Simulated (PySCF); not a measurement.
# Structure from NMR data

The spectra below were simulated for a compound C₆H₇O₃P.

1H NMR (400 MHz, computed): δ 8.45 (m, 1H), 4.25 (s, 3H), 2.87 (m, 3H).

13C{1H} NMR (computed): δ 209.8 (C), 163.2 (C), 157.5 (C), 147.0 (CH), 51.0 (CH3), 22.5 (CH3).

Method: coordinates at the GFN2-xTB level, GIAO PBE0/pcSseg-1 shieldings, in PySCF 2.14 (gas phase, single conformer, fast rotation and ring inversion assumed for equivalent nuclei, non-relativistic).

δ = σ(ref) − σ, references computed at the same level: 1H (31.72 ppm), 13C (186.93 ppm) against TMS.

Problem. Which of these isomers gave the spectra?
A. COC(=O)c1cpc(C)o1
B. COC(=O)c1ocpc1C
C. COC(=O)c1coc(C)p1
D. COC(=O)c1occ(C)p1
E. C=C[P@](=O)(O)c1ccoc1
F. COC(=O)c1pcoc1C

Solution. A. 

1. 6 carbon signals for 6 carbons: no two carbons are equivalent.
2. Carbon types of the structure: 3 × C, 1 × CH, 2 × CH3, which accounts for all hydrogens.
3. δC 209.8, 157.5: substituted aromatic carbon next to the ring oxygen.
4. δC 163.2: ester carbonyl carbon; it is a carbonyl in resonance with an O or N lone pair, the region of acids, esters and amides.
5. δC 147.0: aromatic CH.
6. δC 51.0: methyl carbon bonded to O; the inductive effect lowers its shielding.
7. δH 4.25: hydrogen on a methyl carbon bonded to O; its carbon carries O, hence the downfield position.

The others: COC(=O)c1coc(C)p1 has carbons computed at 208.1, 168.8, 156.6, 144.6, 50.0, 21.4; COC(=O)c1pcoc1C has carbons computed at 187.3, 173.7, 172.0, 133.4, 53.3, 18.9; COC(=O)c1occ(C)p1 has carbons computed at 191.8, 165.2, 155.7, 152.8, 51.9, 14.8; COC(=O)c1ocpc1C has carbons computed at 190.5, 165.8, 164.9, 152.7, 53.4, 18.4; C=C[P@](=O)(O)c1ccoc1 would give 6 signals for carbon-bound and other non-exchanging H, not 3.

Splittings by 31P in the carbon and heteronuclear signals aren't shown, as no couplings were computed. Shifts are as computed. Against solution values, carbons near 30 ppm lie about +3 ppm off and those near 130 ppm about +5 ppm. Of 1211 compounds with measured shifts, 218 miss one by over three times the rms of a fit or turn the order of signals round; such compounds aren't used in these exercises. Multiplicities follow the n + 1 count of equivalent neighbours, as no J values were calculated; m marks all less simple cases, F and P coupling included.

Run times: 6 timed runs behind this (PBE0/pcSseg-1 NMR shielding; inputs of 17 atoms) needed 35 to 96 s of wall time each (median 43 s), on one thread of various AMD EPYC, Arm Neoverse and Intel Xeon processors (where recorded). Some hosts were shared with other jobs.
